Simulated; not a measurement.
The nuclear charge of the neptunium ion Np2+ is varied continuously with 91 electrons held in [Rn] 5f5. Calculated with a radial shooting solver on a logarithmic mesh with Libxc functionals: scalar-relativistic Kohn-Sham, SCAN, spin-polarised, spherical densities, finite nucleus; open shells are filled with parallel spins first (spin-orbit coupling, left out, can overturn this in heavy ions); meta-GGA in the generalised Kohn-Sham scheme; Fermi nuclear charge, rms radius 5.7436 fm. By the Hellmann-Feynman theorem dE/dZ = E(electron-nucleus)/Z, the electronic potential at the nucleus (averaged over a nucleus of fixed radius). The scalar-relativistic energy here is not variational (the density holds large components alone), so the two differ by a part that grows with Z.

Z     E (hartree)  E(electron-nucleus)/Z (hartree)  HOMO  e(HOMO) (eV)  <r> HOMO (bohr)
92    -27965.8818                         -769.107    5f        -4.147            1.752
92.5  -28357.1826                         -776.189    5f        -9.115            1.554
93    -28752.1392                         -783.287    5f       -15.184            1.435
93.5  -29150.7659                         -790.414    5f       -22.014            1.349
94    -29553.0816                         -797.578    5f       -29.463            1.281

The central difference of E at Z = 93 is -793.583 hartree, to compare with the third column; the second derivative is -14.7 hartree.

Run times: 5 timed runs behind this took 0.38 to 0.41 s of wall time each (median 0.4 s), on one thread (processor not recorded).
